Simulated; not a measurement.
Results of a calculation; reference values are marked as such.
Neutral mendelevium inside a hard spherical wall (all orbitals vanish at R), configuration held at [Rn] 5f13 7s2 and not refilled when levels cross. Code: a radial shooting solver on a logarithmic mesh with Libxc functionals. Model: scalar-relativistic Kohn-Sham, LDA (Slater exchange, Perdew-Wang correlation), spin-polarised, spherical densities, finite nucleus; open shells are filled with parallel spins first (spin-orbit coupling, left out, can overturn this in heavy ions); Fermi nuclear charge, rms radius 5.89 fm (estimated from 0.836 A^(1/3) + 0.57 fm). Eigenvalues in eV for spin up, with the zero of energy where the potential of the charges vanishes at infinity; a dash marks a level that is unbound or too diffuse for the functional's potential to be trusted. A positive occupied level is held by the wall or, in an anion where self-interaction has pushed it up, behind a barrier. The pressure on the wall is -dE/dV.

\begin{tabular}{lrrrrrrrrr}
R (bohr) & E (hartree) & kinetic (hartree) & e(6s) & e(6p) & e(5f) & e(7s) & e(7p, empty) & e(6d, empty) & pressure (GPa) \\ \hline
free & -35591.4248 & 43712.552 & -62.241 & -25.698 & -5.855 & -4.307 & -0.875 & -0.581 & 0 \\
15 & -35591.4248 & 43712.552 & -62.240 & -25.697 & -5.854 & -4.307 & -0.853 & -0.574 & < 0.0001 \\
12 & -35591.4247 & 43712.554 & -62.225 & -25.683 & -5.840 & -4.295 & -0.759 & -0.539 & 0.00265 \\
7 & -35591.3969 & 43712.755 & -61.349 & -24.825 & -4.975 & -3.400 & 1.505 & 0.558 & 1.34 \\
3 & -35588.2665 & 43726.767 & -45.294 & -9.170 & 12.339 & 35.419 & 61.378 & 24.574 & 1390 \\
2.5 & -35583.5358 & 43746.301 & -32.059 & 6.002 & 27.432 & 77.221 & 115.98 & 47.104 & 5840 \\
2 & -35568.2709 & 43804.162 & -0.106 & 46.446 & 61.087 & 183.20 & 244.74 & 104.28 & 31800 \\
1.5 & -35505.3641 & 44024.634 & 109.13 & 188.17 & 151.55 & 503.73 & 611.99 & 286.46 & 265000 \\
\end{tabular}

Time and hardware: 8 timed runs behind this took 0.34 to 0.45 s of wall time each (median 0.39 s), on one thread (processor not recorded).
